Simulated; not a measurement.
Basis-set series for CH9GaSi2, SMILES `[SiH3][CH]([SiH3])[GaH2]`. Total charge 0; spin multiplicity 1. The structure was optimised at the PBE0-D4/def2-TZVP level.

```xyz
13

Si   -0.812    0.916   -1.186
C     0.480   -0.066   -0.260
Si    0.699    0.598    1.470
Ga   -0.035   -1.970   -0.256
H    -0.300    2.259   -1.571
H    -1.236    0.217   -2.435
H    -2.021    1.089   -0.336
H     1.434    0.019   -0.792
H     0.975    2.062    1.468
H    -0.536    0.358    2.264
H     1.831   -0.080    2.161
H     0.930   -3.020   -0.907
H    -1.409   -2.382    0.379
```

| functional | basis | functions | energy (Eh) | HOMO (eV) | LUMO (eV) |
| --- | --- | --- | --- | --- | --- |
| PBE0-D4 | def2-SVP | 127 | -2546.33242 | -7.99 | -1.71 |
| PBE0-D4 | def2-TZVPP | 289 | -2546.82848 | -7.99 | -1.74 |
| ωB97M-V | def2-SVP | 127 | -2546.68082 | -10.08 | 0.01 |
| ωB97M-V | def2-TZVPP | 289 | -2547.18186 | -10.12 | -0.06 |

**Question.** Give the rows for def2-QZVPP. (Estimate.)

**Answer.** Computed: 
| functional | basis | functions | energy (Eh) | HOMO (eV) | LUMO (eV) |
| --- | --- | --- | --- | --- | --- |
| PBE0-D4 | def2-QZVPP | 556 | -2546.89454 | -7.99 | -1.76 |
| ωB97M-V | def2-QZVPP | 556 | -2547.24510 | -10.11 | -0.18 |

Scalar relativity is left out up to krypton.

Wall times of runs on this molecule (13 atoms): PBE0-D4/def2-SVP single point, 1.8 s; wB97M-V/def2-SVP single point, 7.5 s; B97M-V/def2-TZVPP single point, 14 s; wB97M-V/def2-TZVPP single point, 19 s; wB97M-V/def2-QZVPP single point, 34 s; PBE0-D4/def2-TZVP vibrational analysis, 3.9 min. They ran on 4 threads of Arm Neoverse V2. The hosts were shared, and the program was a development build.
